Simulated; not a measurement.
PBE against FCI for [Si(O)H]+, multiplicity 1. Each level is taken at its own relaxed geometries (where no basis is named, 6-31G; correlated levels with the program's default frozen cores; DFT functionals carry a dispersion term only where D3 is named).

The structure compared is the lowest at FCI among those that both levels reach and that pass the checks made (modes over 15 cm⁻¹, clear bonding, no singlet with degenerate open orbitals and, where defined, T1 under 0.022 for singlets or 0.03 for open shells and <S²> within 0.1 of the pure value). Its geometry at PBE:

```xyz
3

Si     0.0000     0.0000    -0.0254
O      0.0000     0.0000     1.5626
H      0.0000     0.0000    -1.5372
```
Charge +1, spin multiplicity 1.

```tsv
quantity	PBE	PBE0	FCI
mean O–Si bond (Å)	1.588	1.566	…
mean Si–H bond (Å)	1.512	1.496	…
highest mode (cm⁻¹)	2137	2233	…
harmonic zero-point energy (kcal/mol)	5.81	6.11	…
```

Task: Estimate the withheld FCI values from the levels shown.

Result: 
- mean O–Si bond (Å), FCI: 1.599
- mean Si–H bond (Å), FCI: 1.507
- highest mode (cm⁻¹), FCI: 2148
- harmonic zero-point energy (kcal/mol), FCI: 5.59

PBE − FCI: mean O–Si bond (Å) -0.011; mean Si–H bond (Å) +0.005; highest mode (cm⁻¹) -11; harmonic zero-point energy (kcal/mol) +0.22.

The ab initio and DFT runs are restricted. FCI started from a stationary point reached with frozen-core CCSD(T)/6-31G. Only some starts were tried; other isomers or loose complexes may lie lower. Modes are matched by rank, not by symmetry. 

Full CI is exact within this basis and frozen core, and small bases are far from the limit. Differences are taken before rounding.
FCI: Full CI is exact only within this basis and frozen core, and gives the lowest state of the symmetry of its starting determinant.
Bonds are judged by distance (1.2 times the sum of covalent radii, 1.32 for bridging hydrogen, 1.5 where pieces are held stiffly; atoms across a flat four-ring of two O, N, S or halogen bridges, and doubly bridged s-block atoms, are not joined).
